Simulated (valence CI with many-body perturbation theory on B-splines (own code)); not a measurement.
**Energy levels of Lv CXII**

Computed by configuration interaction combined with many-body perturbation theory (CI+MBPT): three valence electrons over a frozen Dirac-Fock core [He], a basis of 9 s, 9 p, 8 d, 6 f, 3 g, 1 h functions for each j, with the one-electron correlation potential Σ1 (screened to all orders), the two-electron term Σ2, the three-electron term Σ3, Breit, model QED; selected single and double excitations, second order for the rest, scaled by the run's own slope (own B-spline code, finite nucleus).

No measured spectrum was set against this ion. As an estimate, large intervals hold to a few tenths of a per cent, small ones and those within an open d or f shell to about a per cent. The start configuration was taken from a lighter ion of the sequence.

Levels 1 to 42 of 42, with energies above the lowest level, (2s^2 2p1/2) J=1/2. "Leading %" is the weight of the configuration and term that name the level; weights of strongly mixed levels are sums over their largest components and can fall short. In the jj column 3d3/2^4 stands for four electrons in 3d with j = 3/2. Lifetimes count E1, E2, E3, M1 and M2 decay at the calculated energies, and are blank where another channel may lead or the interval is too uncertain; long ones can be off by a factor of two.

```tsv
No.	Configuration	Term	J	E (Ry)	Leading %	Leading jj	Second component	Lifetime
1	2s2.2p	2P°	1/2	0.0	100	2s^2 2p1/2 (100 %)		
2	2s.2p2	4P	1/2	33.1	45	2s 2p1/2^2 (100 %)	33 % 2s.2p2 2S	35.7 ps
3	2s2.2p	2P°	3/2	1031.2	98	2s^2 2p3/2 (98 %)		28.3 fs
4	2s.2p2	4P	3/2	1048.7	89	2s 2p1/2 2p3/2 (100 %)	7 % 2s.2p2 2D	41.9 fs
5	2s.2p2	2D	5/2	1050.8	66	2s 2p1/2 2p3/2 (100 %)	34 % 2s.2p2 4P	1.37 ps
6	2s.2p2	2D	3/2	1063.0	60	2s 2p1/2 2p3/2 (100 %)	39 % 2s.2p2 2P	512 as
7	2s.2p2	2P	1/2	1063.6	67	2s 2p1/2 2p3/2 (100 %)	33 % 2s.2p2 4P	496 as
8	2p3	2P°	3/2	1096.2	49	2p1/2^2 2p3/2 (98 %)	27 % 2p3 2D°	692 as
9	2s.2p2	4P	5/2	2083.5	66	2s 2p3/2^2 (100 %)	34 % 2s.2p2 2D	2.02 fs
10	2s.2p2	2S	1/2	2099.7	67	2s 2p3/2^2 (100 %)	22 % 2s.2p2 4P	645 as
11	2s.2p2	2P	3/2	2100.0	56	2s 2p3/2^2 (100 %)	33 % 2s.2p2 2D	332 as
12	2p3	4S°	3/2	2118.9	56	2p1/2 2p3/2^2 (100 %)	44 % 2p3 2D°	336 as
13	2p3	2D°	5/2	2119.4	100	2p1/2 2p3/2^2 (100 %)		342 as
14	2p3	2P°	1/2	2128.8	100	2p1/2 2p3/2^2 (100 %)		329 as
15	2s2.3s	2S	1/2	2546.4	96	2s^2 3s (96 %)		314 as
16	2s2.3p	2P°	1/2	2555.5	90	2s^2 3p1/2 (90 %)	5 % 2s.2p.3s 2P°	3.11 fs
17	2s.2p.3s	4P°	1/2	2562.6	86	2s 2p1/2 3s (97 %)	11 % 2s.2p.3s 2P°	334 as
18	2s.2p.3s	4P°	3/2	2564.4	56	2s 2p1/2 3s (100 %)	44 % 2s.2p.3s 2P°	307 as
19	2s.2p.3p	4D	1/2	2569.3	73	2s 2p1/2 3p1/2 (100 %)	22 % 2s.2p.3p 2P	557 as
20	2s.2p.3p	4D	3/2	2570.9	37	2s 2p1/2 3p1/2 (100 %)	37 % 2s.2p.3p 2D	204 as
21	2s.2p.3s	2P°	1/2	2571.6	94	2s 2p1/2 3s (95 %)	5 % 2s2.3p 2P°	361 as
22	2s.2p.3p	4P	1/2	2581.6	43	2s 2p1/2 3p1/2 (98 %)	32 % 2s.2p.3p 2S	307 as
23	2p2.3s	4P	1/2	2602.3	43	2p1/2^2 3s (96 %)	32 % 2p2.3s 2S	365 as
24	2p2.3p	2P°	1/2	2607.6	48	2p1/2^2 3p1/2 (96 %)	36 % 2p2.3p 4D°	138 as
25	2s2.3p	2P°	3/2	2860.6	97	2s^2 3p3/2 (97 %)		2.67 fs
26	2s2.3d	2D	3/2	2867.2	95	2s^2 3d3/2 (95 %)		74.0 as
27	2s.2p.3p	4P	3/2	2876.4	34	2s 2p1/2 3p3/2 (100 %)	25 % 2s.2p.3p 4D	1.90 fs
28	2s.2p.3p	2D	5/2	2878.5	44	2s 2p1/2 3p3/2 (100 %)	40 % 2s.2p.3p 4D	3.40 fs
29	2s.2p.3p	2D	3/2	2879.7	45	2s 2p1/2 3p3/2 (99 %)	26 % 2s.2p.3p 2P	1.04 fs
30	2s.2p.3p	2P	1/2	2880.1	44	2s 2p1/2 3p3/2 (100 %)	22 % 2s.2p.3p 2S	485 as
31	2s.2p.3d	4F°	3/2	2882.2	64	2s 2p1/2 3d3/2 (100 %)	15 % 2s.2p.3d 2D°	240 as
32	2s.2p.3d	2F°	5/2	2884.3	40	2s 2p1/2 3d3/2 (100 %)	34 % 2s.2p.3d 4F°	475 as
33	2s.2p.3d	2P°	3/2	2885.7	29	2s 2p1/2 3d3/2 (100 %)	27 % 2s.2p.3d 2D°	67.4 as
34	2s.2p.3d	4D°	1/2	2886.3	51	2s 2p1/2 3d3/2 (100 %)	44 % 2s.2p.3d 2P°	60.9 as
35	2p2.3p	2P°	3/2	2914.0	37	2p1/2^2 3p3/2 (96 %)	18 % 2p2.3p 4D°	836 as
36	2p2.3d	2D	3/2	2919.1	44	2p1/2^2 3d3/2 (97 %)	30 % 2p2.3d 4F	408 as
37	2s2.3d	2D	5/2	2926.9	97	2s^2 3d5/2 (97 %)		98.7 as
38	2s.2p.3d	4P°	5/2	2941.8	34	2s 2p1/2 3d5/2 (100 %)	31 % 2s.2p.3d 4D°	98.6 as
39	2s.2p.3d	2F°	7/2	2943.9	44	2s 2p1/2 3d5/2 (100 %)	34 % 2s.2p.3d 4F°	99.6 as
40	2s.2p.3d	2F°	5/2	2945.3	44	2s 2p1/2 3d5/2 (100 %)	28 % 2s.2p.3d 2D°	97.2 as
41	2s.2p.3d	2P°	3/2	2945.8	40	2s 2p1/2 3d5/2 (100 %)	29 % 2s.2p.3d 2D°	96.5 as
42	2p2.3d	2D	5/2	2978.9	39	2p1/2^2 3d5/2 (97 %)	17 % 2p2.3d 4D	97.8 as
```

The ionisation energy to 2s2 1S_0 of the next ion comes out as 59182 eV. All 42 levels together are meant to be complete up to 2997.5 Ry.

Run time: a run of the calculation behind this needed 17 s on one thread of Arm Neoverse N1. The host was shared, so the time is rough.
